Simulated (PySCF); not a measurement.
# Peak assignment

Atom-mapped SMILES (the numbers label the heavy atoms): `[CH2:1]=[CH:2][C:3](=[O:4])[O:5][CH2:6][CH3:7]`. Hydrogens are named by the atom that carries them. Ha(C1) is cis to C3; Hb(C1) is trans to C3.

[PySCF 2.14.0 with density-fitted response routines: structure optimised with GFN2-xTB; GIAO PBE0/pcSseg-1 shieldings; isolated molecule; a single conformation; averaged over atoms made equivalent by symmetry, fast rotation or ring inversion; non-relativistic]

References, each an isolated molecule treated in the same way: TMS for $^{13}$C (σ = 186.93 ppm) and $^{1}$H (σ = 31.72 ppm).

Q: Assign these signals to the numbered atoms. $^{13}$C{$^{1}$H} NMR (computed): δ 172.3 (C), 140.2 (CH2), 136.7 (CH), 63.9 (CH2), 16.1 (CH3).

A: 
172.3 → C3, ester carbonyl carbon: lone-pair donation from the attached heteroatom keeps it upfield of a ketone carbonyl
140.2 → C1, β carbon of a C=C–C=O unit: conjugation with the carbonyl draws π density from the β position
136.7 → C2, α carbon of a C=C–C=O unit: the olefinic region
63.9 → C6, sp3 CH2 bonded to O: the inductive effect lowers its shielding
16.1 → C7, methyl carbon: saturated and bonded to C and H only

Q: Assign these signals to the numbered atoms. $^{1}$H NMR (400 MHz, computed): δ 6.98 (m, 1H), 6.32 (m, 1H), 6.20 (m, 1H), 4.24 (q, 2H), 1.38 (t, 3H).

A: 
```tsv
δ (ppm)	atoms	environment	reason
6.98	Ha(C1)	hydrogen on a β carbon of a C=C–C=O unit	a vinylic proton, deshielded by the sp2 carbon and the C=C anisotropy
6.32	H(C2)	hydrogen on an α carbon of a C=C–C=O unit	attached to an sp2 carbon and in the plane of the double bond
6.20	Hb(C1)	hydrogen on a β carbon of a C=C–C=O unit	a vinylic proton, deshielded by the sp2 carbon and the C=C anisotropy
4.24	H(C6)	hydrogen on an sp3 CH2 bonded to O	its carbon carries O, hence the downfield position
1.38	H(C7)	hydrogen on a methyl carbon	–
```

H(C2) and Hb(C1) lie closer than the usual error of such a calculation, so a measured spectrum could show them in the other order.

Shifts are as computed. Against solution values, carbons near 30 ppm lie about +3 ppm off and those near 130 ppm about +5 ppm. Of 1211 compounds with measured shifts, 218 miss one by over three times the rms of a fit or turn the order of signals round; such compounds aren't used in these exercises. No couplings were computed; multiplicities are counted from neighbouring protons, with m where these are inequivalent, close in shift, in a saturated or five-membered ring or joined by F or P, and br s for small geminal =CH2 splittings.

The PBE0/pcSseg-1 NMR shielding run behind this (15 atoms in its input) took 18 s on one thread of Arm Neoverse V1, with a peak memory of 0.74 GiB. The host was shared with other jobs, which can slow a run.
